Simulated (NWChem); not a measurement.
```csv
,SMILES,formula,geometry optimised at
A,Oc1ccoc1,C4H4O2,PBE0/def2-SVP
B,Br[Si](Br)(Br)Br,SiBr4,B3LYP/6-31G* (spherical d)
C,[SiH3][SiH2]F,Si2H5F,PBE-D3(BJ)/def2-SVP
D,[F][Ti]([SH])([F])[F],TiHSF3,PBE0/def2-SVP
```

Rank by dipole moment, lowest first, as NWChem gives it at B3LYP/6-31G*. Flexible species stand in one conformer each, which need not be the lowest.

B (0.00 D), D (0.80 D), C (1.36 D), A (2.03 D)
